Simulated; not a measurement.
Born–Oppenheimer molecular dynamics of C₂H₁₁NSi (15 atoms, charge 0, multiplicity 1). It starts from a rough guess of a transition structure, not a stationary point.

Theory: UKS PBE0/6-31G.

```json
{
  "ensemble": "NVE (velocity Verlet)",
  "time step": "0.5 fs",
  "steps asked": "150",
  "starting velocities drawn for": "600 K",
  "seed": "187785"
}
```

First frame:

```xyz
15
Properties=species:S:1:pos:R:3
Si -0.617 -0.057 0.125
H -0.576 -0.810 1.845
C 0.000 -1.683 -0.627
C -0.280 1.297 -1.201
H -2.064 0.092 0.321
H 0.232 -0.307 2.091
N 0.922 0.630 1.414
H -0.042 -1.649 -1.710
H -0.606 -2.520 -0.300
H 1.025 -1.892 -0.341
H -0.487 2.291 -0.815
H 0.751 1.294 -1.546
H -0.911 1.159 -2.076
H 0.769 1.580 1.726
H 1.882 0.576 1.093
```

Task: How far do the bonds stretch over the last three quarters of this one trajectory? (Pairs bonded in most of those frames.)

Result: 
```json
{"bond": "Si1–C3", "mean (Å)": "1.933", "spread (Å)": "0.045", "shortest": "1.85", "longest": "1.99"}
{"bond": "Si1–C4", "mean (Å)": "1.927", "spread (Å)": "0.036", "shortest": "1.86", "longest": "1.99"}
{"bond": "Si1–H5", "mean (Å)": "1.533", "spread (Å)": "0.045", "shortest": "1.46", "longest": "1.60"}
{"bond": "Si1–N7", "mean (Å)": "1.820", "spread (Å)": "0.187", "shortest": "1.56", "longest": "2.10"}
{"bond": "H2–H6", "mean (Å)": "0.750", "spread (Å)": "0.019", "shortest": "0.72", "longest": "0.78"}
{"bond": "C3–H8", "mean (Å)": "1.102", "spread (Å)": "0.036", "shortest": "1.04", "longest": "1.16"}
{"bond": "C3–H9", "mean (Å)": "1.097", "spread (Å)": "0.014", "shortest": "1.07", "longest": "1.12"}
{"bond": "C3–H10", "mean (Å)": "1.097", "spread (Å)": "0.007", "shortest": "1.08", "longest": "1.11"}
{"bond": "C4–H11", "mean (Å)": "1.098", "spread (Å)": "0.021", "shortest": "1.07", "longest": "1.13"}
{"bond": "C4–H12", "mean (Å)": "1.099", "spread (Å)": "0.025", "shortest": "1.06", "longest": "1.14"}
{"bond": "C4–H13", "mean (Å)": "1.098", "spread (Å)": "0.018", "shortest": "1.07", "longest": "1.13"}
{"bond": "N7–H14", "mean (Å)": "1.011", "spread (Å)": "0.028", "shortest": "0.96", "longest": "1.06"}
{"bond": "N7–H15", "mean (Å)": "1.009", "spread (Å)": "0.017", "shortest": "0.97", "longest": "1.04"}
```

Mean temperature of the second half: 1361 K. The conserved energy stayed within 0.19 meV per atom of its start (net change 0.029 meV per atom), so the integration is sound. The kinetic energy rose, since the run started high on the potential surface and went downhill. It ends in pieces (C2H9NSi + H2), so much of that is their flight and rotation, not heat. A run of 0.075 ps of so small a system gives no equilibrium averages. The orbitals were unrestricted but ended closed-shell. Limits of this set-up: no polarisation functions.

Run time: 11 min on 1 thread of Arm Neoverse V2 (shared host), peak memory 0.19 GiB.
